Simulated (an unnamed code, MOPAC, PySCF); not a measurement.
Noncovalent pair: HF (SMILES F) (first 2 atoms) with CH6Si (SMILES C[SiH3]); geometry from B3LYP-D3(BJ)/def2-TZVP, rigid monomers moved along the line of their centres of mass till H2···H8 is 2.93 Å.
(charge 0, multiplicity 1):
```xyz
10

F      0.462     0.634    -0.361
H      0.770     0.160     0.381
C     -1.463     0.199     3.935
Si     0.034    -0.859     4.298
H     -1.167     1.208     3.646
H     -2.104     0.269     4.816
H     -2.050    -0.224     3.118
H      0.908    -0.952     3.088
H     -0.340    -2.247     4.652
H      0.870    -0.284     5.376
```

Counterpoise-corrected where a basis set is named; no monomer relaxation. Rows marked so take none.

Correlated levels freeze the cores. CBS: X⁻³ extrapolation of the correlation energy, Hartree–Fock from the larger set. Rows in 6-31G*, STO-3G carry no dispersion term and start afresh at each structure (6-31G* with six Cartesian d functions). MP2/6-31G* freezes PySCF's default core. The state reached by PM7 isn't checked; PM7 holds dispersion and hydrogen-bond terms.

Codes used: unnamed code; MOPAC for PM7 (differences of heats of formation); PySCF for 6-31G* rows, STO-3G rows, the dispersion terms. Each number belongs to the level named beside it.

```csv
level,interaction energy (meV)
PM7,-16.0
HF/STO-3G (no counterpoise),-7.9
HF/aug-cc-pV(D+d)Z,-26.5
r2SCAN/def2-TZVPPD,-31.4
r2SCAN-D3(BJ)/def2-TZVPPD,-37.3
B3LYP/6-31G* (no counterpoise),-31.0
wB97X-V/def2-TZVPPD,-35.8
MP2/6-31G*,___
"MP2/CBS(aug-cc-pV(D+d)Z, aug-cc-pV(T+d)Z) + ΔCCSD(T)/aug-cc-pV(D+d)Z",-35.3
```

What belongs in the gaps?


- MP2/6-31G*, interaction energy (meV): -29.5
